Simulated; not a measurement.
Trial structure: Disiloxane, multiplicity 1.

```xyz
9

Si     1.5657    -0.2733     0.0985
O     -0.0499    -0.0980    -0.2386
Si    -1.5791     0.2612    -0.0843
H      2.1134    -0.9540    -1.1529
H      2.1562     1.0042     0.3369
H      1.7230    -1.1733     1.2351
H     -2.1127    -0.4303     1.0522
H     -2.1823    -0.1118    -1.3447
H     -1.6343     1.7753     0.0978
```
Charge 0, spin multiplicity 1.

Calculation: PBE0/def2-TZVP, unrestricted.

After 7 energy evaluations the energy has fallen by 5.69 kcal/mol and the intended bonds are there. The end point (Cs): minimum.

Final geometry:
```xyz
9

Si     1.5412    -0.3115     0.0446
O     -0.0142    -0.1899    -0.4400
Si    -1.5434     0.2823    -0.1121
H      2.3209    -0.9418    -1.0479
H      2.0943     1.0367     0.3382
H      1.6334    -1.1484     1.2697
H     -2.0548    -0.4305     1.0881
H     -2.3922    -0.0432    -1.2835
H     -1.5851     1.7462     0.1428
```

No other multiplicity that converged ends lower. At the end point <S²> = 0.00. Bonds are judged by distance (1.2 times the sum of covalent radii, 1.32 for bridging hydrogen, 1.5 where pieces are held stiffly; atoms across a flat four-ring of two O, N, S or halogen bridges, and doubly bridged s-block atoms, are not joined).
